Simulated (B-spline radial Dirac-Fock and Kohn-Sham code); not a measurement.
Compton profile of Ra⁸⁵⁺

System: Ra⁸⁵⁺ in the configuration [He] 2s1.

The run's input, task.json:

```json
{"items": [{
  "Z": 88,
  "q": 85,
  "cfg": [[1, 0, 2], [2, 0, 1]],
  "A": 226,
  "rrms": 5.7211,
  "do": ["scatter"],
  "s": [0.0, 0.05, 0.1, 0.15, 0.2, 0.25, 0.3, 0.35, 0.4, 0.45, 0.5, 0.6, 0.7, 0.8, 0.9, 1.0, 1.1, 1.2, 1.4, 1.6, 1.8, 2.0, 2.5, 3.0, 3.5, 4.0, 5.0, 6.0],
  "pz": [0, 0.1, 0.15, 0.21, 0.31, 0.45, 0.66, 0.96, 1.4, 2.0, 3.0, 4.3, 6.3, 9.1, 13.0, 19.0, 28.0, 41.0, 60.0, 87.0, 130.0],
  "hv_scatter": [1000, 2000, 8047.8, 10000, 17479.3, 20000, 500000, 1000000]
}]}
```

Launch: `python xray_run.py task.json out`

Calculated with a radial B-spline solver, using the impulse approximation on Dirac-Fock orbitals of the configuration average with a finite nucleus. pz is in atomic units of momentum; subshell profiles are per electron, for a selection of subshells; open shells are spread over both j values by their weights.

```
 pz   J total   J 1s1/2   J 2s1/2
  0   0.04275   0.00791    0.0269
1.4   0.04258   0.00790    0.0268
  2   0.04240   0.00790    0.0266
  3   0.04198   0.00789    0.0262
4.3   0.04119   0.00787    0.0255
6.3   0.03951   0.00782    0.0239
9.1   0.03643   0.00771    0.0210
 13   0.03134   0.00752    0.0163
 19   0.02370   0.00711   0.00948
 28   0.01586   0.00632   0.00323
 41   0.01088   0.00501  0.000854
 60  0.007270   0.00328  0.000710
 87  0.003800   0.00167  0.000454
130  0.001341  0.000594  0.000153
```

J(0) = 0.04275. The 2s1/2 subshell gives the largest part, 63 %.

Mean momentum ⟨p⟩ by subshell (a.u.): 1s1/2 103, 2s1/2 38.5.
